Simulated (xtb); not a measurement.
Input for xtb:
```
$ xtb mol.xyz --gfn 1 --chrg 1 --vipea --json

# file mol.xyz
2

B     -0.00000000    -0.00000000    -0.70456544
O      0.00000000     0.00000000     0.44035340
```

Question: What does this run give for the vertical ionisation energy (with the method's empirical shift), vertical electron affinity (with the method's empirical shift)?

Answer: 
| Quantity | Result |
|---|---|
| vertical ionisation energy (with the method's empirical shift) | 29.00 eV |
| vertical electron affinity (with the method's empirical shift) | 11.67 eV |
